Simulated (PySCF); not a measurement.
Match the calculated data to a structure.

All candidates are C6H18N2Si.

* Dipole: 0.97 D [PBE0/pcSseg-1]
* Rotational structure: rotational constants A, B, C: 1.837, 0.851, 0.714 GHz [GFN2-xTB]
* 1H NMR: chemical shifts (computed TMS as zero) by class: 5.30 (1 H), 2.92 (1 H), 2.56 (6 H), 2.25 (6 H), 2.17 (1 H), -0.16 (3 H) ppm [GIAO PBE0/pcSseg-1]
* 13C NMR: chemical shifts (computed TMS as zero) by class: 51.6 (1 C), 46.9 (2 C), 41.4 (2 C), -3.2 (1 C) ppm [GIAO PBE0/pcSseg-1]
* NMR, other nuclei: isotropic shieldings of nuclei other than C and H, by class: 240 (1 N), 243 (1 N), 372 (1 Si) ppm [GIAO PBE0/pcSseg-1]

Electronic properties: PySCF, gas phase, density fitting. Levels stand in brackets. One conformer (not necessarily the lowest) at the GFN2-xTB geometry, without solvent, vibrations or thermal averaging. GFN2-xTB frequencies show an imaginary mode (24i cm⁻¹), so this geometry is no minimum at that level. NMR values are class means; diastereotopic atoms form classes of their own.

Question: Which candidate is it?
A. `CN(C)C[Si@H](C)N(C)C`
B. `CC[C@@H](C)NN[SiH](C)C`
C. `CCCN(C)[SiH2]N(C)C`
D. `CCN(NC)[Si](C)(C)C`
E. `CCN(CC(C)C)N[SiH3]`

Answer: A. It is `CN(C)C[Si@H](C)N(C)C`. Numbering: `[CH3:1][N:2]([CH3:3])[CH2:4][Si@H:5]([CH3:6])[N:7]([CH3:8])[CH3:9]`. Its formula, C6H18N2Si, gives 0 degrees of unsaturation, so no ring and no π bond. 6 carbons fall into 4 classes; from least to most shielded: sp3 carbon bound to nitrogen [C4] (51.6 ppm), N-methyl carbon [C1/C3] (46.9 ppm, 2 C), N-methyl carbon [C8/C9] (41.4 ppm, 2 C, up to 4.5 ppm apart in this geometry), Si-methyl carbon [C6] (-3.2 ppm). Hydrogen classes from least to most shielded: 1 H on an SiH silicon, Si5 (5.30 ppm), 1 H on an sp3 carbon bound to nitrogen, C4 (2.92 ppm), 6 H on 2 N-methyl carbons, C8/C9 (2.56 ppm, a mean of values up to 0.7 ppm apart in this geometry), 6 H on 2 N-methyl carbons, C1/C3 (2.25 ppm), 1 H on an sp3 carbon bound to nitrogen, C4 (2.17 ppm), 3 H on an Si-methyl carbon, C6 (-0.16 ppm, a mean of values up to 0.5 ppm apart in this geometry). The other shieldings belong to: 240 ppm, tertiary amine nitrogen [N2]; 243 ppm, silicon-bound nitrogen [N7]; 372 ppm, SiH silicon [Si5]. The optimised geometry has point group C1 and is an asymmetric top.

The others, at the same levels:
- `CCCN(C)[SiH2]N(C)C` fails: it has 5 carbon classes against 4; its computed 13C shifts are 55.0 (1 C), 39.0 (2 C), 37.4 (1 C), 23.0 (1 C), 13.4 (1 C) ppm, 1H shifts are 4.76 (2 H), 2.80 (2 H), 2.70 (3 H), 2.58 (6 H), 1.51 (2 H), 0.91 (3 H) ppm and rotational constant A is 1.743 GHz (against 1.837 GHz).
- `CCN(NC)[Si](C)(C)C` fails: its computed 13C shifts are 41.0 (1 C), 38.5 (1 C), 15.8 (1 C), -0.3 (3 C) ppm, 1H shifts are 2.99 (2 H), 2.62 (3 H), 2.27 (1 H), 0.87 (3 H), 0.04 (9 H) ppm and rotational constant A is 1.436 GHz (against 1.837 GHz).
- `CC[C@@H](C)NN[SiH](C)C` fails: it has 6 carbon classes against 4; its computed 13C shifts are 61.4 (1 C), 31.6 (1 C), 22.5 (1 C), 14.3 (1 C), -3.3 (1 C), -3.7 (1 C) ppm, 1H shifts are 5.40 (1 H), 2.94 (1 H), 2.67 (1 H), 2.63 (1 H), 1.30 (1 H), 1.25 (1 H), 1.04 (3 H), 1.00 (3 H), 0.16 (3 H), 0.00 (3 H) ppm and rotational constant A is 2.115 GHz (against 1.837 GHz).
- `CCN(CC(C)C)N[SiH3]` fails: it has 5 carbon classes against 4; its computed 13C shifts are 75.9 (1 C), 61.0 (1 C), 30.2 (1 C), 22.4 (2 C), 15.9 (1 C) ppm, 1H shifts are 4.78 (3 H), 2.38 (2 H), 2.17 (2 H), 1.94 (1 H), 1.30 (3 H), 1.04 (6 H), 0.10 (1 H) ppm and rotational constant A is 1.619 GHz (against 1.837 GHz).

Each candidate is one conformer, not necessarily the lowest. The conformers computed, where there is a choice (atom-mapped SMILES and torsion angles):
- `[CH3:1][N:2]([CH3:3])[CH2:4][Si@H:5]([CH3:6])[N:7]([CH3:8])[CH3:9]`: C1–N2–C4–Si5 -60°, N2–C4–Si5–C6 -135°, C4–Si5–N7–C8 55°
- `[CH3:1][CH2:2][CH2:3][N:4]([CH3:5])[SiH2:6][N:7]([CH3:8])[CH3:9]`: C1–C2–C3–N4 -174°, C2–C3–N4–C5 -70°, C3–N4–Si6–N7 49°, N4–Si6–N7–C8 -161°
- `[CH3:1][CH2:2][N:3]([NH:4][CH3:5])[Si:6]([CH3:7])([CH3:8])[CH3:9]`: C1–C2–N3–N4 -79°, C2–N3–N4–C5 -78°, C2–N3–Si6–C7 -92°
- `[CH3:1][CH2:2][C@@H:3]([CH3:4])[NH:5][NH:6][SiH:7]([CH3:8])[CH3:9]`: C1–C2–C3–C4 165°, C2–C3–N5–N6 168°, C3–N5–N6–Si7 -60°, N5–N6–Si7–C8 -47°
- `[CH3:1][CH2:2][N:3]([CH2:4][CH:5]([CH3:6])[CH3:7])[NH:8][SiH3:9]`: C1–C2–N3–C4 171°, C2–N3–C4–C5 -168°, N3–C4–C5–C6 60°, C2–N3–N8–Si9 124°

Timing: 5 timed runs behind this (PBE0/pcSseg-1 NMR shielding; inputs of 27 atoms) took 49 s to 2.6 min of wall time each (median 59 s), on one thread of various Arm Neoverse and Intel Xeon processors (where recorded). Some hosts were shared with other jobs.
